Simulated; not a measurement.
The numbers below are computed, except where a source is named.
All-electron atom: U26+ in [Kr] 4d10 4f14 5s2 5p4. Level of theory: scalar-relativistic Kohn-Sham, PBEsol, spin-polarised, spherical densities, finite nucleus; open shells are filled with parallel spins first (spin-orbit coupling, left out, can overturn this in heavy ions); Fermi nuclear charge, rms radius 5.8571 fm (a radial shooting solver on a logarithmic mesh with Libxc functionals).

Normalised radial functions P(r) = r R(r), r in bohr:

r,5p down
0.000547,0.0023
0.0007122,0.0035
0.0009274,0.0054
0.001208,0.0082
0.001585,0.0126
0.002064,0.0191
0.002688,0.0290
0.0035,0.0437
0.004557,0.0653
0.005934,0.0965
0.007726,0.1401
0.01014,0.2004
0.01321,0.2738
0.0172,0.3555
0.02239,0.4285
0.02916,0.4604
0.03796,0.4045
0.04943,0.2165
0.06489,-0.1156
0.08449,-0.4699
0.11,-0.6356
0.1433,-0.3881
0.1865,0.2504
0.2429,0.8338
0.3163,0.7479
0.4151,-0.1728
0.5406,-1.1879
0.7039,-1.4751
0.9166,-0.9695
1.193,-0.3505
1.554,-0.0631
2.024,-0.0048

5p down: eigenvalue -784.49 eV, 3 radial nodes at r = 0.0596, 0.170, 0.398 bohr, <r> = 0.681 bohr, 90 % of the charge inside 0.954 bohr.

Cost: the run behind this took 0.28 s on one thread (processor not recorded).
